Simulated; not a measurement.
Species: Sr. Configuration: [Kr] 5s2.

Method: scalar-relativistic Kohn-Sham, r2SCAN, spin-polarised, spherical densities, finite nucleus; meta-GGA in the generalised Kohn-Sham scheme; Fermi nuclear charge, rms radius 4.224 fm; computed with a radial shooting solver on a logarithmic mesh with Libxc functionals.

Energy parts (hartree):
total: -3179.98270
kinetic: 3261.09006
electron-nucleus: -7657.67131
Hartree: 1321.94426
exchange-correlation: -105.34572

Orbitals (lengths in bohr, moments of r in powers of bohr):
[
 {"orbital": "1s", "occ.": "2", "eigenvalue (hartree)": "-587.1075", "<r^4>": "0.00001105"},
 {"orbital": "2s", "occ.": "2", "eigenvalue (hartree)": "-79.89749", "<r^4>": "0.002120"},
 {"orbital": "2p", "occ.": "6", "eigenvalue (hartree)": "-70.90902", "<r^4>": "0.001531"},
 {"orbital": "3s", "occ.": "2", "eigenvalue (hartree)": "-12.54235", "<r^4>": "0.1200"},
 {"orbital": "3p", "occ.": "6", "eigenvalue (hartree)": "-9.60889", "<r^4>": "0.1391"},
 {"orbital": "3d", "occ.": "10", "eigenvalue (hartree)": "-4.78417", "<r^4>": "0.1876"},
 {"orbital": "4s", "occ.": "2", "eigenvalue (hartree)": "-1.55741", "<r^4>": "6.846"},
 {"orbital": "4p", "occ.": "6", "eigenvalue (hartree)": "-0.86979", "<r^4>": "13.21"},
 {"orbital": "5s", "occ.": "2", "eigenvalue (hartree)": "-0.13157", "<r^4>": "760.2"}
]

The highest occupied level is 5s at -3.580 eV. The density falls to 0.001 e/bohr^3 at r = 5.31 bohr. The electron density at the nucleus is 6.194e+04 e/bohr^3 (large components only). Summed over all electrons, <r^2> = 70.75 bohr^2, which gives a Langevin (diamagnetic) susceptibility term of -56 x 10^-6 cm^3/mol.

Time and hardware: the calculation behind this took 0.17 s on one thread (processor not recorded).
